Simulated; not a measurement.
Reactions of `OC(F)BCl`.

Isolated molecules relaxed with PBE0-D4/def2-TZVP; ΔE leaves out vibrations. CCSD(T)/CBS is the MP2 limit (def2-TZVPP, def2-QZVPP) plus CCSD(T) − MP2 in def2-TZVPP, frozen cores. This one scheme is used for every species. Functionals use def2-TZVPP. B3LYP here is the variant with VWN-RPA as its local correlation; programs differ in this. For Se outer-core shells are correlated without core-valence functions, which leaves a few kJ/mol of doubt a bond. Scalar relativity is left out up to krypton. One conformer a species, not always the lowest.

| reaction | B3LYP-D4 (kJ/mol) | PBE0-D4 (kJ/mol) | ωB97M-V (kJ/mol) | r2SCAN-D4 (kJ/mol) | CCSD(T)/CBS(def2) (kJ/mol) |
| --- | --- | --- | --- | --- | --- |
| `OC(F)BCl` + CH₃OH → `COBCl` + `OCF` | -165 | -162 | -164 | -166 | -163 |
| `OC(F)BCl` + `C[SeH]` → `C[Se]C(O)F` + `BCl` | 31 | 32 | 31 | 30 | 29 |
| `OC(F)BCl` + `C=C=CC` → `C=C=C(C)BCl` + `OCF` | -60 | -62 | -58 | -62 | -60 |
| `OC(F)BCl` + `[SiH3]S` → `OC(F)[SiH2]S` + `BCl` | 3 | 3 | 3 | 2 | 4 |
| `OC(F)BCl` + `C[SeH]` → `C[Se]BCl` + `OCF` | -95 | -102 | -93 | -102 | -101 |

Largest T1 diagnostic: 0.013, for `OC(F)BCl`.

Wall times of runs on species here (4 to 12 atoms): PBE0-D4/def2-TZVPP single point (12 runs), 0.55 to 6.5 s each; PBE0-D4/def2-TZVP vibrational analysis (10 runs), 3.1 s to 4 min each. They ran on 2 to 4 threads of various Arm Neoverse and Intel Xeon processors (where recorded). Some hosts were shared, and the program was a development build.
